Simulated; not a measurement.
All-electron atom: Es2+ in [Rn] 5f11. Method: non-relativistic Kohn-Sham, PBEsol, spin-polarised, spherical densities, point nucleus; open shells are filled with parallel spins first (spin-orbit coupling, left out, can overturn this in heavy ions); relativity is left out, which matters for an element this heavy; computed with a radial shooting solver on a logarithmic mesh with Libxc functionals.

X-ray form factor f0, the Fourier transform of the density (f0(0) = 97):

sin(theta)/lambda (1/angstrom)  f0 (electrons)
0.05                                    95.999
0.1                                     93.193
0.15                                    89.084
0.2                                     84.283
0.25                                    79.319
0.3                                     74.541
0.4                                     66.102
0.5                                     59.146
0.6                                     53.328
0.8                                     44.217
1                                       37.658
1.25                                    31.551
1.5                                     26.509
2                                       18.738

Time and hardware: the run behind this needed 0.31 s of wall time on one thread (processor not recorded).
